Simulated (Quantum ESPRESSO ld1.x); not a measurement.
Results of a calculation; reference values are marked as such.
Species: Fm83+. Configuration: [Ne] 3s2 3p5 (the NIST ground configuration). Code: ld1.x of Quantum ESPRESSO 7.5. Model: Dirac Kohn-Sham, PBEsol, spin-unpolarised, spherical densities, point nucleus; open shells are shared between the two j in proportion to 2j + 1.

Unscreened Slater integrals over Kohn-Sham orbitals (cm^-1). Large and small components are both included.

\begin{tabular}{lr}
integral & value \\ \hline
F0(3p3/2,3p3/2) & 1513900 \\
F2(3p3/2,3p3/2) & 742980 \\
F0(3p3/2,3p1/2) & 1614000 \\
G2(3p3/2,3p1/2) & 717470 \\
F0(3p3/2,3s1/2) & 1559800 \\
G1(3p3/2,3s1/2) & 988790 \\
F0(3p3/2,2p3/2) & 2006400 \\
F2(3p3/2,2p3/2) & 539570 \\
G0(3p3/2,2p3/2) & 221300 \\
G2(3p3/2,2p3/2) & 241310 \\
F0(3p3/2,2p1/2) & 2107300 \\
G2(3p3/2,2p1/2) & 233550 \\
F0(3p1/2,3p1/2) & 1749500 \\
F0(3p1/2,3s1/2) & 1674300 \\
G1(3p1/2,3s1/2) & 1002500 \\
F0(3p1/2,2p3/2) & 2253100 \\
G2(3p1/2,2p3/2) & 257920 \\
F0(3p1/2,2p1/2) & 2396200 \\
G0(3p1/2,2p1/2) & 311230 \\
F0(3s1/2,3s1/2) & 1616200 \\
F0(3s1/2,2p3/2) & 2092500 \\
G1(3s1/2,2p3/2) & 222100 \\
F0(3s1/2,2p1/2) & 2200300 \\
G1(3s1/2,2p1/2) & 224840 \\
F0(2p3/2,2p3/2) & 3975700 \\
F2(2p3/2,2p3/2) & 1884500 \\
F0(2p3/2,2p1/2) & 4432900 \\
G2(2p3/2,2p1/2) & 1748600 \\
F0(2p1/2,2p1/2) & 5169100 \\
\end{tabular}

Time and hardware: the run behind this needed 0.57 s of wall time on one thread (processor not recorded).
